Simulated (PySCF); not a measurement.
## [Pr(NCS)2]+ at several levels of theory

Computed with PySCF 2.14.0 (density fitting, no spin-orbit coupling) at the geometry relaxed with PBE0:

```xyz
7
[Pr(NCS)2]+ (singlet in the valence; each metal's 4f electrons, 2 of them, lie in its core potential, out of spins and levels)
Pr    0.0000    0.0000   -1.3105
N     1.7546    0.0000   -0.0451
C     2.6612    0.0000    0.7716
S     3.8262    0.0000    1.8029
N    -1.7546    0.0000   -0.0451
C    -2.6612    0.0000    0.7716
S    -3.8262    0.0000    1.8029
```

| level | basis | state | HOMO (eV) | gap (eV) | charge on Pr1 (e) | population of f-type functions on Pr1 (polarisation alone where 4f lies in the core) | dipole about the centre of mass (D) | largest force component (eV/Å) |
| --- | --- | --- | --- | --- | --- | --- | --- | --- |
| PBE0 | Pr lcecp-1-SVP with ECP48, N def2-SVP, C def2-SVP, S def2-SVP | singlet | -10.88 | 4.04 | 1.48 | 0.07 | 7.61 | 0.02 |
| TPSS | the same | singlet | -9.91 | 2.63 | 1.40 | 0.07 | 7.18 | 0.52 |
| PBE0 | Pr lcecp-1-TZVP with ECP48, N def2-TZVP, C def2-TZVP, S def2-TZVP | singlet | -10.85 | 4.04 | 1.72 | 0.08 | 7.63 | 0.41 |

In the lcecp rows the 4f levels are missing from HOMO and gap, and the state counts the valence alone.

Charges are Mulliken's, which hang on the basis. The relaxation used the grid (50, 194), these runs (75, 302) or, all-electron (x2c bases, spin-free X2C Hamiltonian), (99, 590).

Task: What does PBE with Pr lcecp-1-SVP with ECP48, N def2-SVP, C def2-SVP, S def2-SVP give here?

Result: state singlet, HOMO (eV) -9.85, gap (eV) 2.40, charge on Pr1 (e) 1.31, population of f-type functions on Pr1 (polarisation alone where 4f lies in the core) 0.07, dipole about the centre of mass (D) 6.70, largest force component (eV/Å) 0.72. Time: 8.7 s on 2 threads of Arm Neoverse V1, with other jobs on the host, from an already converged density.

In the first row's basis the gap widens with exact exchange: 2.4 to 2.6 eV for PBE, TPSS (none); 4.0 eV for PBE0 (a fixed share).

An lcecp potential fixes the number of 4f electrons, so in runs with it no electron can move into or out of that shell.
